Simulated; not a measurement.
Results of a calculation; reference values are marked as such.
All-electron atom: Mn4+ in [Ar] 3d2.5 4s0.5 (fractional occupations, a model configuration).

Level of theory: non-relativistic Kohn-Sham, B86b exchange with PBE correlation, spin-polarised, spherical densities, point nucleus; open shells are filled with parallel spins first (a radial shooting solver on a logarithmic mesh with Libxc functionals).

Energy parts (eV):
| part | energy |
|---|---|
| total | -31200.323 |
| kinetic | 31178.040 |
| electron-nucleus | -72812.392 |
| Hartree | 11795.539 |
| exchange-correlation | -1361.512 |

Orbitals (lengths in bohr, moments of r in powers of bohr; r(90%) holds 90 % of the orbital's charge):
| orbital | occ. | eigenvalue (eV) | r(90%) | <r> | <r^2> | <r^4> |
|---|---|---|---|---|---|---|
| 1s up | 1 | -6439.538 | 0.110 | 0.06156 | 0.005083 | 0.00006598 |
| 1s down | 1 | -6439.505 | 0.110 | 0.06156 | 0.005083 | 0.00006598 |
| 2s up | 1 | -799.5711 | 0.438 | 0.2825 | 0.09419 | 0.01547 |
| 2s down | 1 | -798.0157 | 0.437 | 0.2822 | 0.09393 | 0.01537 |
| 2p up | 3 | -694.5483 | 0.407 | 0.2484 | 0.07582 | 0.01169 |
| 2p down | 3 | -693.3711 | 0.406 | 0.2480 | 0.07555 | 0.01159 |
| 3s up | 1 | -146.7229 | 1.24 | 0.8345 | 0.7992 | 1.006 |
| 3s down | 1 | -143.2213 | 1.24 | 0.8367 | 0.8035 | 1.018 |
| 3p up | 3 | -116.1523 | 1.31 | 0.8642 | 0.8714 | 1.266 |
| 3p down | 3 | -112.6936 | 1.32 | 0.8675 | 0.8782 | 1.289 |
| 3d up | 2.5 | -66.6302 | 1.53 | 0.9370 | 1.073 | 2.331 |
| 3d down | 0 | -63.1899 | 1.55 | 0.9466 | 1.097 | 2.450 |
| 4s up | 0.5 | -44.3024 | 3.05 | 2.122 | 5.058 | 37.03 |
| 4s down | 0 | -41.9839 | 3.06 | 2.128 | 5.087 | 37.55 |
| 4p up | 0 | -36.5194 | 3.39 | 2.340 | 6.177 | 55.85 |
| 4d up | 0 | -25.1005 | 4.22 | 2.883 | 9.466 | 133.7 |
| 4f up | 0 | -16.9350 | 5.21 | 3.540 | 14.11 | 304.0 |

The highest occupied level is 4s up at -44.302 eV. The configuration is held as typed, so some empty levels lie below it. The spin density at the nucleus is 5.112 e/bohr^3 (1s 0.032, 2s -1.209, 3s 0.619, 4s 5.669), a Fermi contact field of 268 T. The density falls to 0.001 e/bohr^3 at r = 3.02 bohr. Summed over all electrons, <r^2> = 12.71 bohr^2, which gives a Langevin (diamagnetic) susceptibility term of -10.1 x 10^-6 cm^3/mol. Spin moment in Bohr magnetons: 3. Virial ratio -V/T = 2.00071.

Run on one thread of a shared host, so times are rough (Arm Neoverse N1): 0.19 s of CPU time, 0.19 s wall, 14 iterations on 2476 mesh points.
